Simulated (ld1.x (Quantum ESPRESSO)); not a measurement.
Pm: excitation energies, all-electron against RRKJ

```json
{
  "Element": "Pm",
  "Generator": "ld1.x (Quantum ESPRESSO) 7.5",
  "Type": "norm-conserving RRKJ (Kleinman–Bylander form)",
  "Functional": "PBE",
  "Relativity": "scalar-relativistic",
  "Frozen core": "[Kr] 4d10",
  "Valence charge": "15",
  "Reference configuration": "4f4 5s2 5p6 5d1 6s2 6p0",
  "Partial waves": "5p (bound): rc 1.85 bohr; 5d (bound): rc 3.00 bohr; 4f (bound): rc 1.25 bohr; 5s (bound): rc 1.40 bohr",
  "Local potential": "the s channel",
  "Core correction": "a·sin(br)/r model core, default radius (core density twice the valence density)"
}
```

Occupied shells without a wave of their own: 6s. They enter only through the test configuration that unscreens the potential, and ld1.x also counts them in the model core charge.

Energies are relative to the spin-unpolarised reference configuration 4f4 5s2 5p6 5d1 6s2 6p0; without spin polarisation the order of configurations can differ from experiment. Not all tests gave a result: 1 of 7 tests not solved or not reliable. Left out of the table: 4f6 5s2 5p6 5d0 6s0 6p0 (solver errors, printed error -1600 eV).

ld1.x takes every shell without a wave as core, so the model core holds the 6s electrons as well and exchange and correlation see them twice. This cancels in the reference configuration, but the file is broken for other ones, and its errors say nothing about a proper core correction.

| valence configuration | charge | ΔE all-electron (eV) | error AE − PS (meV) |
| --- | --- | --- | --- |
| 4f5 5s2 5p6 5d0 6s2 6p0 | 0 | -2.436 | -237 |
| 4f5 5s2 5p6 5d0 6s1 6p0 | +1 | 3.437 | -454 |
| 4f5 5s2 5p6 5d0 6s0 6p0 | +2 | 14.378 | -1003 |
| 4f5 5s2 5p6 5d1 6s1 6p0 | 0 | -0.581 | -229 |
| 4f5 5s2 5p6 5d0 6s0 6p1 | +1 | 6.490 | -500 |
| 4f5 5s1 5p6 5d0 6s2 6p0 | +1 | 44.784 | -288 |

These tests converged, but a pseudo level misses the all-electron one widely, so the file describes the atom poorly there or has found another state: 4f5 5s2 5p6 5d0 6s1 6p0: empty 6p by 3.3 eV; 4f5 5s2 5p6 5d0 6s0 6p0: empty 6p by 4.5 eV.

Timing: the calculation behind this took 2.4 s (wall time) on one thread (processor not recorded).
